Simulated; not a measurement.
Reaction (formal exchange of groups at a B–C bond): `C[Se]B(C)F` + `CCC(C)=O` → `C[Se]BF` + `CC(=O)C(C)C`

Computed with an electronic-structure code on PBE0-D4/def2-TZVP structures; ΔE is electronic, products minus reactants. CCSD(T)/CBS adds triple-zeta CCSD(T) − MP2 to the extrapolated MP2 energy (def2 sets, frozen cores). Functionals use def2-TZVPP. For Se outer-core shells are correlated without core-valence functions, which leaves a few kJ/mol of doubt a bond. Scalar relativity is left out up to krypton. Each species was taken in one conformer, which may not be the lowest.

`C[Se]B(C)F`:

Z-matrix (Å, degrees):
```
C
Se 1 1.950
H 1 1.087 2 110.4
H 1 1.088 2 106.4 3 -118.6
H 1 1.087 2 110.4 3 122.7
B 2 1.940 1 101.0 3 -60.3
F 6 1.334 2 114.2 1 179.7
C 6 1.559 2 127.0 1 0.3
H 8 1.096 6 108.9 2 113.7
H 8 1.089 6 115.0 2 -7.7
H 8 1.095 6 109.6 2 -130.5
```

`CCC(C)=O`:

```xyz
13

C     0.554    1.773   -0.463
C     0.082    0.344   -0.620
C    -0.077   -0.394    0.689
C    -0.568   -1.815    0.599
O     0.173    0.125    1.749
H    -0.148    2.350    0.140
H     1.519    1.811    0.043
H     0.653    2.258   -1.436
H     0.773   -0.239   -1.243
H    -0.879    0.294   -1.147
H     0.092   -2.407   -0.042
H    -0.613   -2.259    1.592
H    -1.560   -1.841    0.139
```

`C[Se]BF`:

```xyz
8

C    -0.531    0.415   -1.130
Se   -0.619    0.831    0.774
B     0.631   -0.483    1.411
F     0.885   -0.554    2.707
H     0.160   -0.412   -1.282
H    -1.525    0.140   -1.473
H    -0.182    1.296   -1.665
H     1.181   -1.233    0.658
```

`CC(=O)C(C)C`:

Cartesian coordinates in Å:
```
C -1.389 -0.534 -1.169
C 0.116 -0.464 -1.137
O 0.774 -0.725 -2.115
C 0.783 -0.036 0.158
C 0.726 1.487 0.269
C 0.189 -0.705 1.390
H -1.720 -1.430 -0.636
H -1.846 0.322 -0.666
H -1.729 -0.591 -2.201
H 1.830 -0.334 0.049
H 1.175 1.965 -0.604
H -0.303 1.843 0.364
H 1.272 1.819 1.155
H -0.848 -0.399 1.554
H 0.757 -0.424 2.279
H 0.213 -1.794 1.310
```

```
             level  ΔE (kJ/mol)  difference from CCSD(T)/CBS
            PBE-D4         55.9                          4.5
         r2SCAN-D4         58.8                          7.4
           PBE0-D4         56.8                          5.4
           ωB97X-V         53.7                          2.3
           ωB97M-V         55.3                          3.9
            B2PLYP         55.2                          3.8
               PBE         57.9                          6.5
              PBE0         58.5                          7.1
    MP2/def2-TZVPP         49.7                         -1.7
SCS-MP2/def2-TZVPP         48.7                         -2.7
   CCSD/def2-TZVPP         51.9                          0.5
     HF/def2-QZVPP         57.1                          5.7
    MP2/def2-QZVPP         50.2                         -1.2
      HF/CBS(def2)         57.0                          5.6
     MP2/CBS(def2)         50.8                         -0.6
    CCSD/CBS(def2)         53.0                          1.6
       CCSD(T)/CBS         51.4                            0
```

Largest T1 diagnostic among the species: 0.013.

In def2-TZVPP, CCSD(T) changes the Hartree–Fock value by −7.1 kJ/mol (the triples alone add −1.6 kJ/mol) and MP2 changes it by −7.7 kJ/mol.

CCSD(T)/CBS has its own doubt, a few kJ/mol and more with outer-core shells, so smaller differences from it don't rank the levels.

Wall times of runs on species here (8 to 16 atoms): PBE0-D4/def2-TZVPP single point (4 runs), 2.6 to 6 s each on 2 to 4 threads, plus one NVIDIA H100 GPU for one of the runs; r2SCAN-D4/def2-TZVPP single point (4 runs), 3.7 to 9.5 s each on 2 to 4 threads, plus one NVIDIA H100 GPU for one of the runs; wB97X-V/def2-TZVPP single point (4 runs), 6 to 15 s each on 2 to 4 threads, plus one NVIDIA H100 GPU for one of the runs; wB97M-V/def2-TZVPP single point (4 runs), 7.5 to 22 s each on 2 to 4 threads, plus one NVIDIA H100 GPU for one of the runs; PBE0-D4/def2-TZVP relaxation (4 runs), 22 to 46 s each on 2 to 4 threads, plus one NVIDIA H100 GPU for one of the runs; PBE0-D4/def2-TZVP vibrational analysis (3 runs), 93 s to 5.4 min each on 2 to 4 threads. They ran on AMD EPYC 7R13 or Intel Xeon at 2.8 GHz (where recorded). Some hosts and some GPUs were shared, so the times are rough. The program was a development build.
